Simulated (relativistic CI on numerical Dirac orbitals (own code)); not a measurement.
**Slater and spin-orbit integrals, Md LII**

Calculated at this level of theory: Dirac-Coulomb-Breit CI, separate exchange-only KLI orbitals for each configuration, model QED (radiative potential, 1s self-energy scaled to tabulated hydrogen-like ionisation energies), unscaled Slater integrals (own radial code, finite nucleus).

Slater integrals F^k, G^k are unscaled and averaged over j, outside the closed core [Ar] 3d10; ζ comes from projecting the Hamiltonian with its Breit term on Σ l·s of the shell.

- 4s²4p⁶4d¹⁰4f⁴: F^2(4f,4f) = 405050, F^4(4f,4f) = 265910, F^6(4f,4f) = 195090, ζ(4f) = 57019 cm⁻¹; <r>(4f) = 0.2632, <r^2>(4f) = 0.07858 (bohr units).
- 4s²4p⁶4d¹⁰4f³5s: F^2(4f,4f) = 407440, F^4(4f,4f) = 267570, F^6(4f,4f) = 196340, ζ(4f) = 57807, G^3(4f,5s) = 53132 cm⁻¹; <r>(4f) = 0.2619, <r^2>(4f) = 0.07777, <r>(5s) = 0.4662, <r^2>(5s) = 0.2431 (bohr units).
- 4s²4p⁵4d¹⁰4f⁵: ζ(4p) = 2.4191e+06, F^2(4f,4f) = 404490, F^4(4f,4f) = 265520, F^6(4f,4f) = 194800, F^2(4p,4f) = 361200, G^2(4p,4f) = 282950, G^4(4p,4f) = 208370, ζ(4f) = 56527 cm⁻¹; <r>(4p) = 0.28, <r^2>(4p) = 0.08929, <r>(4f) = 0.2635, <r^2>(4f) = 0.07877 (bohr units).

Averages of the first 10 configurations, taken without configuration mixing, which lowers the lowest level and can move excited configurations by several eV; other configurations of the list can lie among them:

| Configuration | Parity | States | Average energy above the lowest level (eV) |
| --- | --- | --- | --- |
| 4s²4p⁶4d¹⁰4f⁴ | even | 1001 | 67.7 |
| 4s²4p⁶4d¹⁰4f³5s | odd | 728 | 590.3 |
| 4s²4p⁵4d¹⁰4f⁵ | even | 12012 | 989.3 |
| 4s²4p⁶4d¹⁰4f²5s² | even | 91 | 1130.7 |
| 4s4p⁶4d¹⁰4f⁵ | odd | 4004 | 1489.9 |
| 4s²4p⁶4d¹⁰4f²5s5p | odd | 1092 | 1336.6 |
| 4s²4p⁶4d¹⁰4f³5d | odd | 3640 | 1019.1 |
| 4s²4p⁶4d⁹4f³5s² | odd | 3640 | 1532.9 |
| 4s²4p⁶4d¹⁰4f²5p² | even | 1365 | 1551.6 |
| 4s²4p⁶4d¹⁰4f³6s | odd | 728 | 1423.0 |

The calculation behind this took 1.4 s (wall time) on one thread (processor not recorded).
